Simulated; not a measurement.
Gas-phase electronic energies from the program, PBE0-D4/def2-TZVP geometries. CCSD(T)/CBS adds triple-zeta CCSD(T) − MP2 to the extrapolated MP2 energy (def2 sets, frozen cores). Functionals use def2-TZVPP. def2 core potentials past Kr. For Sn outer-core shells are correlated without core-valence functions, which leaves a few kJ/mol of doubt a bond. One conformer a species, not always the lowest.

Reaction (substitution at a C–Sn bond): `C[NH][SnH2][CH]=O` + `CBO` → `CBOC=O` + `C[NH][SnH3]`

```json
{"level": "PBE-D4", "ΔE (kcal/mol)": "-5.8"}
{"level": "SCS-MP2/def2-QZVPP", "ΔE (kcal/mol)": "-5.9"}
```

Problem. What does CCSD(T)/CBS give? (Best estimate.)

Solution. The calculation gave: -5.2 kcal/mol. The listed levels differ from it by -0.6, -0.7 kcal/mol.

Largest T1 diagnostic among the species: 0.015.

From PBE to PBE0 (25 % exact exchange), in def2-TZVPP and without D4, ΔE moves by −1.7 kcal/mol. In def2-TZVPP, CCSD(T) changes the Hartree–Fock value by +5.4 kcal/mol (the triples alone add +0.5 kcal/mol) and MP2 changes it by +5.5 kcal/mol.

CCSD(T)/CBS has its own doubt, a few kJ/mol and more with outer-core shells, so smaller differences from it don't rank the levels.

Wall-clock times of runs on species here (8 to 12 atoms): PBE-D4/def2-TZVPP single point (4 runs), 1.3 to 4.8 s each on 2 to 4 threads; PBE0-D4/def2-TZVP vibrational analysis (3 runs), 39 s to 2.1 min each on 2 threads. They ran on AMD EPYC or Intel Xeon Platinum 8488C (where recorded). Some hosts were shared, and the program was a development build.
